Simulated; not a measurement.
The numbers below are computed, except where a source is named.
Species: Sg2+. Configuration: [Rn] 5f14 6d3 7s1. Code: a radial shooting solver on a logarithmic mesh with Libxc functionals. Model: Dirac Kohn-Sham, PBE, spin-unpolarised, spherical densities, point nucleus; open shells fill j = l - 1/2 first.

Unscreened Slater integrals over Kohn-Sham orbitals (eV). Large and small components are both included. Empty in this configuration: 6d5/2.

F0(6d3/2,6d3/2): 12.253
F2(6d3/2,6d3/2): 6.4874
F0(6d3/2,7s1/2): 10.202
G2(6d3/2,7s1/2): 3.6849
F0(6d3/2,5f7/2): 15.322
F2(6d3/2,5f7/2): 4.6652
G3(6d3/2,5f7/2): 1.6843
G5(6d3/2,5f7/2): 1.3047
F0(6d3/2,5f5/2): 15.373
F2(6d3/2,5f5/2): 4.5455
G1(6d3/2,5f5/2): 1.9008
G3(6d3/2,5f5/2): 1.5649
F0(6d3/2,6d5/2): 11.871
F2(6d3/2,6d5/2): 6.2655
G2(6d3/2,6d5/2): 6.2413
G4(6d3/2,6d5/2): 4.1475
F0(7s1/2,7s1/2): 9.1554
F0(7s1/2,5f7/2): 11.595
G3(7s1/2,5f7/2): 0.57960
F0(7s1/2,5f5/2): 11.621
G3(7s1/2,5f5/2): 0.55481
F0(7s1/2,6d5/2): 10.013
G2(7s1/2,6d5/2): 4.0118
F0(5f7/2,5f7/2): 28.149
F2(5f7/2,5f7/2): 14.141
F4(5f7/2,5f7/2): 9.3262
F6(5f7/2,5f7/2): 6.8879
F0(5f7/2,5f5/2): 28.526
F2(5f7/2,5f5/2): 14.331
F4(5f7/2,5f5/2): 9.4559
G2(5f7/2,5f5/2): 14.298
G4(5f7/2,5f5/2): 9.4375
G6(5f7/2,5f5/2): 6.9730
F0(5f7/2,6d5/2): 14.516
F2(5f7/2,6d5/2): 4.1398
F4(5f7/2,6d5/2): 2.0421
G1(5f7/2,6d5/2): 1.6699
G3(5f7/2,6d5/2): 1.3849
G5(5f7/2,6d5/2): 1.0821
F0(5f5/2,5f5/2): 28.919
F2(5f5/2,5f5/2): 14.543
F4(5f5/2,5f5/2): 9.6040
F0(5f5/2,6d5/2): 14.559
F2(5f5/2,6d5/2): 4.0273
F4(5f5/2,6d5/2): 1.9560
G1(5f5/2,6d5/2): 1.5121
G3(5f5/2,6d5/2): 1.2831
G5(5f5/2,6d5/2): 1.0102
F0(6d5/2,6d5/2): 11.529
F2(6d5/2,6d5/2): 6.1020
F4(6d5/2,6d5/2): 4.0511

The run behind this needed 0.3 s of wall time on one thread (processor not recorded).
